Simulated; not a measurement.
Basis sets compared for Na13⁺ (started as a model of: Na13 cuboctahedron). Charge 1, multiplicity 1. Geometry PBE/def2-SVP. The program on 4 threads of Intel Xeon on a shared host; times are rough, and most runs start from earlier orbitals.

```xyz
13

Na    2.7188    1.9585   -1.8742
Na    0.7120   -0.8847   -3.0699
Na    3.1272   -0.4990    0.8618
Na    1.5309   -3.4850   -0.5644
Na   -0.7389    2.4989   -2.8411
Na    1.9273    2.9430    1.5295
Na   -1.5289    3.4802    0.5673
Na   -1.9295   -2.9498   -1.5219
Na   -3.1144    0.4966   -0.8854
Na    0.0023   -0.0010    0.0067
Na    0.7375   -2.4906    2.8375
Na   -0.7206    0.8845    3.0791
Na   -2.7237   -1.9516    1.8749
```

The restricted singlet is unstable towards broken spin symmetry in Hartree–Fock (as tested in another run); at PBE/def2-SVP, PBE/def2-TZVP, PBE0/def2-SVP, PBE0/def2-TZVP this wasn't settled. At PBE0/def2-TZVP a triplet of charge 1 lies 0.36 eV below the restricted singlet, each at its own geometry.

| level | functions | energy (Eh) | HOMO (eV) | LUMO (eV) | wall time |
| --- | --- | --- | --- | --- | --- |
| PBE/def2-SVP | 195 | -2107.5039 | -5.13 | -4.93 | 17 s |
| PBE0/def2-SVP | 195 | -2107.6838 | -5.44 | -4.50 | 30 s |

Estimate the rows for PBE/def2-TZVP, PBE0/def2-TZVP (with forces).


```tsv
level	functions	energy (Eh)	HOMO (eV)	LUMO (eV)	wall time
PBE/def2-TZVP	416	-2108.2762	-5.15	-4.95	59 s
PBE0/def2-TZVP (with forces)	416	-2108.4486	-5.45	-4.50	3 min
```
